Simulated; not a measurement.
Results of a calculation; reference values are marked as such.
Ionisation of neutral mendelevium, [Rn] 5f13 7s2, to [Rn] 5f13 7s1 as the strength of local exchange is varied. Code: a radial shooting solver on a logarithmic mesh with Libxc functionals. Model: Dirac Kohn-Sham, Slater X-alpha exchange (alpha = 2/3 is LDA exchange), no correlation, spin-unpolarised, spherical densities, point nucleus; open shells fill j = l - 1/2 first.

| alpha | E(Md) (hartree) | exchange (hartree) | IE (eV) | -e of the level emptied (eV) | <r> of it (bohr) |
|---|---|---|---|---|---|
| 0.667 | -35829.8964 | -544.3928 | 6.185 | 3.447 (7s1/2) | 3.854 |
| 0.764 | -35909.1603 | -625.0465 | 6.711 | 3.923 (7s1/2) | 3.751 |
| 0.772 | -35915.7059 | -631.7150 | 6.755 | 3.964 (7s1/2) | 3.742 |
| 0.811 | -35947.6342 | -664.2602 | 6.974 | 4.164 (7s1/2) | 3.703 |
| 0.845 | -35975.4938 | -692.6820 | 7.168 | 4.343 (7s1/2) | 3.669 |
| 0.897 | -36018.1474 | -736.2391 | 7.470 | 4.622 (7s1/2) | 3.618 |
| 0.945 | -36057.5678 | -776.5404 | 7.754 | 4.886 (7s1/2) | 3.573 |

NIST Atomic Spectra Database: 6.6 +/- 0.07 eV (semi-empirical). The Delta-SCF value meets it near alpha = 0.74. Spin polarisation and multiplet splitting are left out, so open shells lie too high by an amount that depends on their filling.

Beside tabulated values, note that spin-unpolarised runs miss the spin-polarisation part of the exchange energy of open shells.

Run times: 14 timed runs behind this needed 0.22 to 0.25 s of wall time each (median 0.23 s), on one thread (processor not recorded).
